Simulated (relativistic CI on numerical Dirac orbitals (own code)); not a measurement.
## Forbidden transitions in Th14+

Calculated at this level of theory: Dirac-Coulomb-Breit CI, KLI orbitals optimised for each configuration, model QED, unscaled Slater integrals (own radial code, finite nucleus).

Configuration list (outside the closed core [Kr] 4d10): 4f14.5s2.5p6.5d8, 4f14.5s2.5p6.5d7.5f, 4f14.5s2.5p5.5d9, 4f14.5s2.5p6.5d7.6s, 4f14.5s2.5p6.5d7.6p, 4f14.5s2.5p6.5d7.5g, 4f14.5s.5p6.5d9, 4f14.5s2.5p5.5d8.5f, 4f14.5s2.5p6.5d6.5f.6s, 4f14.5s2.5p6.5d6.6s.6p, 4f14.5s2.5p6.5d7.6d, 4f14.5s2.5p6.5d7.7s, 4f14.5s2.5p5.5d8.5g, 4f14.5s2.5p5.5d8.6s, 4f14.5s.5p6.5d8.5f, 4f14.5s2.5p6.5d7.7p, 4f14.5s2.5p6.5d7.6f, 4f14.5s2.5p6.5d6.5g.6p, 4f14.5s2.5p6.5d7.8p, 4f13.5s2.5p6.5d9, 4f14.5s2.5p6.5d6.6s2, 4f14.5s2.5p6.5d5.5f.6s2, 4f14.5s2.5p6.5d5.6s2.6p, 4f14.5s2.5p6.5d5.5g.6s2. Double excitations out of closed p, d and f shells are left out; levels of such configurations are missing from the list, as are those of other unlisted configurations, and high levels can miss mixing partners.

```csv
λ vac (nm),Lower,Upper,Type,A (s⁻¹),log gf
14.899,4f14.5s2.5p6.5d8 3F_4 [1],4f14.5s2.5p6.5d7.6s 3F_4 [29],E2,3.22e+05,-5.02
14.995,4f14.5s2.5p6.5d8 1D_2 [2],4f14.5s2.5p6.5d7.6s 1F_3 [31],E2,1.51e+06,-4.45
14.996,4f14.5s2.5p6.5d8 3F_4 [1],4f14.5s2.5p6.5d7.6s 1H_5 [27],E2,1.98e+05,-5.14
15.020,4f14.5s2.5p6.5d8 1D_2 [2],4f14.5s2.5p6.5d7.6s 3F_2 [30],E2,2.74e+05,-5.33
15.149,4f14.5s2.5p6.5d8 3F_4 [1],4f14.5s2.5p6.5d7.6s 3P_2 [25],E2,1.89e+06,-4.49
15.157,4f14.5s2.5p6.5d8 3F_4 [1],4f14.5s2.5p6.5d7.6s 3H_6 [24],E2,1.49e+06,-4.18
15.245,4f14.5s2.5p6.5d8 1D_2 [2],4f14.5s2.5p6.5d7.6s 3F_4 [29],E2,1.11e+06,-4.46
15.323,4f14.5s2.5p6.5d8 3F_4 [1],4f14.5s2.5p6.5d7.6s 3H_4 [22],E2,4.65e+05,-4.83
15.394,4f14.5s2.5p6.5d8 3F_4 [1],4f14.5s2.5p6.5d7.6s 5P_3 [20],E2,1.04e+06,-4.59
15.496,4f14.5s2.5p6.5d8 3F_4 [1],4f14.5s2.5p6.5d7.6s 3G_5 [18],E2,1.18e+06,-4.33
15.555,4f14.5s2.5p6.5d8 1D_2 [2],4f14.5s2.5p6.5d7.6s 3P_1 [23],E2,1.67e+06,-4.74
15.719,4f14.5s2.5p6.5d8 3F_4 [1],4f14.5s2.5p6.5d7.6s 5F_3 [17],E2,2.92e+05,-5.12
15.737,4f14.5s2.5p6.5d8 1D_2 [2],4f14.5s2.5p6.5d7.6s 5P_2 [21],E2,1.14e+06,-4.67
15.866,4f14.5s2.5p6.5d8 3F_4 [1],4f14.5s2.5p6.5d7.6s 5F_4 [16],E2,8.67e+05,-4.53
15.879,4f14.5s2.5p6.5d8 3P_2 [5],4f14.5s2.5p6.5d7.6s 5F_2 [32],E2,9.50e+05,-4.75
16.054,4f14.5s2.5p6.5d8 3P_1 [6],4f14.5s2.5p6.5d7.6s 3D_1 [33],E2,1.06e+06,-4.91
16.259,4f14.5s2.5p6.5d8 1D_2 [2],4f14.5s2.5p6.5d7.6s 5F_4 [16],E2,3.05e+05,-4.96
16.311,4f14.5s2.5p6.5d8 3F_4 [1],4f14.5s2.5p6.5d7.6s 3D_2 [15],E2,4.61e+05,-5.04
16.395,4f14.5s2.5p6.5d8 3F_3 [4],4f14.5s2.5p6.5d7.6s 1H_5 [27],E2,5.55e+05,-4.61
16.414,4f14.5s2.5p6.5d8 3P_2 [5],4f14.5s2.5p6.5d7.6s 3F_2 [30],E2,5.37e+05,-4.96
16.521,4f14.5s2.5p6.5d8 3F_4 [1],4f14.5s2.5p6.5d7.6s 3D_3 [14],E2,8.08e+05,-4.64
16.585,4f14.5s2.5p6.5d8 3P_0 [3],4f14.5s2.5p6.5d7.6s 5P_2 [21],E2,3.01e+05,-5.21
16.610,4f14.5s2.5p6.5d8 3P_1 [6],4f14.5s2.5p6.5d7.6s 3F_2 [30],E2,6.18e+05,-4.89
16.633,4f14.5s2.5p6.5d8 3F_3 [4],4f14.5s2.5p6.5d7.6s 3P_1 [23],E2,9.50e+05,-4.93
16.675,4f14.5s2.5p6.5d8 1G_4 [7],4f14.5s2.5p6.5d7.6s 1F_3 [31],E2,8.42e+05,-4.61
16.696,4f14.5s2.5p6.5d8 3P_2 [5],4f14.5s2.5p6.5d7.6s 3G_3 [28],E2,9.39e+05,-4.56
16.718,4f14.5s2.5p6.5d8 3F_4 [1],4f14.5s2.5p6.5d7.6s 3P_2 [12],E2,8.10e+05,-4.77
16.726,4f14.5s2.5p6.5d8 1D_2 [2],4f14.5s2.5p6.5d7.6s 3D_2 [15],E2,9.09e+05,-4.72
16.786,4f14.5s2.5p6.5d8 3F_3 [4],4f14.5s2.5p6.5d7.6s 3H_4 [22],E2,1.24e+06,-4.33
16.841,4f14.5s2.5p6.5d8 3F_3 [4],4f14.5s2.5p6.5d7.6s 5P_2 [21],E2,7.51e+05,-4.80
16.872,4f14.5s2.5p6.5d8 3F_3 [4],4f14.5s2.5p6.5d7.6s 5P_3 [20],E2,7.62e+05,-4.64
16.984,4f14.5s2.5p6.5d8 1G_4 [7],4f14.5s2.5p6.5d7.6s 3F_4 [29],E2,7.71e+05,-4.52
16.998,4f14.5s2.5p6.5d8 3P_2 [5],4f14.5s2.5p6.5d7.6s 3P_2 [25],E2,8.87e+05,-4.72
17.013,4f14.5s2.5p6.5d8 1D_2 [2],4f14.5s2.5p6.5d7.6s 3D_1 [13],E2,1.86e+06,-4.62
17.048,4f14.5s2.5p6.5d8 3F_4 [1],4f14.5s2.5p6.5d7.6s 3F_4 [11],E2,1.89e+06,-4.13
17.110,4f14.5s2.5p6.5d8 1G_4 [7],4f14.5s2.5p6.5d7.6s 1H_5 [27],E2,1.58e+06,-4.12
17.154,4f14.5s2.5p6.5d8 1D_2 [2],4f14.5s2.5p6.5d7.6s 3P_2 [12],E2,3.52e+05,-5.11
17.208,4f14.5s2.5p6.5d8 3P_1 [6],4f14.5s2.5p6.5d7.6s 3P_2 [25],E2,7.25e+05,-4.79
17.216,4f14.5s2.5p6.5d8 3P_2 [5],4f14.5s2.5p6.5d7.6s 3H_4 [22],E2,4.73e+05,-4.72
17.263,4f14.5s2.5p6.5d8 3F_3 [4],4f14.5s2.5p6.5d7.6s 5F_3 [17],E2,5.93e+05,-4.73
17.307,4f14.5s2.5p6.5d8 3P_2 [5],4f14.5s2.5p6.5d7.6s 5P_3 [20],E2,2.52e+05,-5.10
17.463,4f14.5s2.5p6.5d8 3F_4 [1],4f14.5s2.5p6.5d7.6s 5F_5 [10],E2,3.16e+05,-4.80
17.502,4f14.5s2.5p6.5d8 1D_2 [2],4f14.5s2.5p6.5d7.6s 3F_4 [11],E2,5.08e+05,-4.68
17.536,4f14.5s2.5p6.5d8 1G_4 [7],4f14.5s2.5p6.5d7.6s 3H_4 [22],E2,2.51e+05,-4.98
17.688,4f14.5s2.5p6.5d8 3P_0 [3],4f14.5s2.5p6.5d7.6s 3D_2 [15],E2,5.42e+05,-4.90
```

Terms are leading LS components. Brackets give the number of a level in order of energy, since labels repeat. The list gives strong lines, with weight on those to low levels, among the lowest 400 of 6973 levels, so that lines to higher ones, which can be the strongest, are missing. Levels whose partners in the same complex of configurations lie outside the list can be far off, and so can their lines. Rates are taken at the computed energies, electric ones in the length gauge.

At this charge transitions that keep the count of f electrons are usually good to a few per cent. Terms inside the open d or f shell come out 10 to 20 % too wide with unscaled integrals. Levels and lines within the n = 5 or 6 shells can be off by up to 10 % or somewhat more, and those that change n by about 2 %, since core polarisation is missing. Levels that differ in their count of f electrons can be misplaced by several ten thousand cm⁻¹, since the correlation energy of f electrons is missing or only estimated; rates across such gaps can be off by orders of magnitude.

LS names give the leading component of a level, which can be under half, so a name can repeat, a term be missing and a line seem to break the LS rules.

Cost: the calculation behind this took 12 s of wall time on one thread of Arm Neoverse V1. The host was shared with other jobs, which can slow a run.
